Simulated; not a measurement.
Reactions of Br2GeH2 (`[Br][GeH2][Br]`).

Gas-phase electronic energies from the program, PBE0-D4/def2-TZVP geometries. CCSD(T)/CBS adds triple-zeta CCSD(T) − MP2 to the extrapolated MP2 energy (def2 sets, frozen cores). This one scheme is used for every species, atoms too. Double bonds are as drawn, so ΔE can hold a change between cis and trans. Functionals use def2-TZVPP. B3LYP here is the variant with VWN-RPA as its local correlation; programs differ in this. Open shells (•) are unrestricted, without spin–orbit coupling. Spin–orbit coupling would lower the free atoms: clearly for Br, Ge. Elements past krypton have def2 core potentials. For Br, Ge, I outer-core shells are correlated without core-valence functions, so the limit isn't a true one: a few kJ/mol of doubt a bond, and 10 to 20 or more in all where bonds break to atoms. Scalar relativity is left out up to krypton. Each species was taken in one conformer, which may not be the lowest.

| reaction | PBE0-D4 (kJ/mol) | HF/CBS(def2) (kJ/mol) | B3LYP-D4 (kJ/mol) | B2PLYP (kJ/mol) |
| --- | --- | --- | --- | --- |
| `[Br][GeH2][Br]` + `FC(F)Cl` → `[Cl][GeH2][Br]` + `FC(F)Br` | 12 | 14 | 9 | 9 |
| `[Br][GeH2][Br]` + `O/C=C\I` → `[OH][GeH2][Br]` + `Br/C=C/I` | 66 | 60 | 57 | 51 |
| `[Br][GeH2][Br]` → 2 Br• + Ge• + 2 H• | 1224 | 888 | 1207 | 1203 |
| `[Br][GeH2][Br]` + `F[Si](F)(Cl)Br` → `[F][GeH2][Br]` + `F[Si](Cl)(Br)Br` | 75 | 91 | 77 | 79 |
| `[Br][GeH2][Br]` + `FC([SiH3])Br` → `[F][GeH2][Br]` + `[SiH3]C(Br)Br` | -3 | -2 | -7 | -12 |
| `[Br][GeH2][Br]` + `CF` → `F[CH2][GeH2][Br]` + HBr | 105 | 121 | 106 | 106 |
| `[Br][GeH2][Br]` + `BBr` → `[BH2][GeH2][Br]` + Br₂ | 265 | 275 | 257 | 269 |
| `[Br][GeH2][Br]` + `CCCC` → `[GeH3][Br]` + `CCCCBr` | 129 | 136 | 128 | 129 |
| `[Br][GeH2][Br]` + `CC(Cl)CF` → `F[CH2][GeH2][Br]` + `CC(Cl)Br` | 145 | 166 | 142 | 143 |
| `[Br][GeH2][Br]` + H₂O → `[OH][GeH2][Br]` + HBr | 53 | 44 | 47 | 43 |

(1) Give the CCSD(T)/CBS values in the same order. (Estimate.)

Largest T1 diagnostic: 0.011, for `O/C=C\I`.

## Answers

(1) Computed: 11, 51, 1248, 79, -17, 102, 268, 125, 142, 49 kJ/mol.

Wall times of runs on species here (2 to 14 atoms): PBE0-D4/def2-TZVPP single point (24 runs), 0.2 to 4.6 s each on 2 to 4 threads, plus one NVIDIA H100 GPU for one of the runs; PBE0-D4/def2-TZVP vibrational analysis (22 runs), 0.8 s to 3.9 min each on 2 to 4 threads, plus one NVIDIA H100 GPU for one of the runs. They ran on various AMD EPYC, Arm Neoverse and Intel Xeon processors (where recorded). Some hosts and some GPUs were shared with other jobs. The program was a development build.
